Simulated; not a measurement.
`B[O][AlH][BH2]` + `C/C(S)=C/N` → `B/C=C(\C)S` + `B[O][AlH][NH2]`  (formal exchange of groups at a B–Al bond)

Program: an electronic-structure code. Geometries: PBE0-D4/def2-TZVP. ΔE: electronic, gas phase. CBS: MP2 limit from def2 TZ/QZ plus the TZ coupled-cluster correction, frozen cores. Double bonds are as drawn, so ΔE can hold a change between cis and trans. DFT in def2-TZVPP. B3LYP here is the variant with VWN-RPA as its local correlation; programs differ in this. One conformer a species, not always the lowest.

`B[O][AlH][BH2]`:

```xyz
9

B    -1.568    1.593   -0.148
O    -0.681    0.707    0.299
Al    0.450   -0.424    0.853
B     1.493   -1.547   -0.614
H    -1.219    2.723   -0.378
H    -2.712    1.255   -0.323
H     0.610   -0.525    2.427
H     2.532   -1.182   -1.089
H     1.094   -2.599   -1.026
```

`C/C(S)=C/N`:

Cartesian coordinates in Å:
```
C -1.133 1.317 -0.001
C -0.053 0.304 -0.196
S 0.885 0.366 -1.696
C 0.261 -0.616 0.729
N 1.154 -1.645 0.596
H -1.573 1.226 0.996
H -0.751 2.335 -0.116
H -1.937 1.194 -0.735
H 0.056 -0.341 -2.490
H -0.274 -0.601 1.676
H 1.595 -1.972 1.439
H 1.771 -1.567 -0.201
```

`B/C=C(\C)S`:

Z-matrix (Å, degrees):
```
C
C 1 1.491
H 1 1.087 2 110.9
H 1 1.094 2 110.2 3 -120.8
H 1 1.094 2 110.3 3 120.8
C 2 1.357 1 125.9 3 0.3
S 2 1.745 1 116.3 3 -179.7
B 6 1.516 2 125.3 1 -0.0
H 6 1.090 2 115.7 1 180.0
H 7 1.342 2 97.7 1 0.1
H 8 1.197 6 119.7 2 179.9
H 8 1.198 6 122.3 2 -0.1
```

`B[O][AlH][NH2]`:

Cartesian coordinates in Å:
```
B 0.879 -0.649 -1.875
O 0.097 -0.252 -0.874
Al -0.910 0.244 0.384
N -0.180 0.565 1.952
H 1.380 0.170 -2.604
H 1.083 -1.826 -2.045
H -2.451 0.405 0.130
H 0.799 0.478 2.171
H -0.697 0.865 2.762
```

| level | ΔE (kJ/mol) | difference from CCSD(T)/CBS |
| --- | --- | --- |
| PBE-D4 | -200.3 | 11.8 |
| B3LYP-D4 | -211.4 | 0.7 |
| r2SCAN | -217.0 | -4.9 |
| PBE0 | -199.3 | 12.8 |
| HF/def2-TZVPP | -205.9 | 6.2 |
| MP2/def2-TZVPP | -222.0 | -9.9 |
| CCSD(T)/def2-TZVPP | -210.3 | 1.8 |
| HF/def2-QZVPP | -207.3 | 4.8 |
| SCS-MP2/def2-QZVPP | -217.7 | -5.6 |
| HF/CBS(def2) | -207.5 | 4.6 |
| CCSD(T)/CBS | -212.1 | 0 |

Largest T1 diagnostic among the species: 0.014.

In def2-TZVPP, CCSD(T) changes the Hartree–Fock value by −4.3 kJ/mol (the triples alone add −2.0 kJ/mol) and MP2 changes it by −16.1 kJ/mol.

CCSD(T)/CBS has its own doubt, a few kJ/mol and more with outer-core shells, so smaller differences from it don't rank the levels.

Wall-clock times of runs on species here (9 to 12 atoms): PBE-D4/def2-TZVPP single point (4 runs), 2.1 to 4.3 s each; PBE0-D4/def2-TZVPP single point (4 runs), 2.1 to 5.5 s each; B3LYP-D4/def2-TZVPP single point (4 runs), 3.3 to 9 s each; PBE0-D4/def2-TZVP relaxation (4 runs), 16 to 38 s each; PBE0-D4/def2-TZVP vibrational analysis (3 runs), 81 s to 5 min each; CCSD(T)/def2-TZVPP single point (4 runs), 41 s to 4.4 min each. They ran on 2 to 4 threads of Arm Neoverse V1 or Arm Neoverse V2 (where recorded). Some hosts were shared, and the program was a development build.
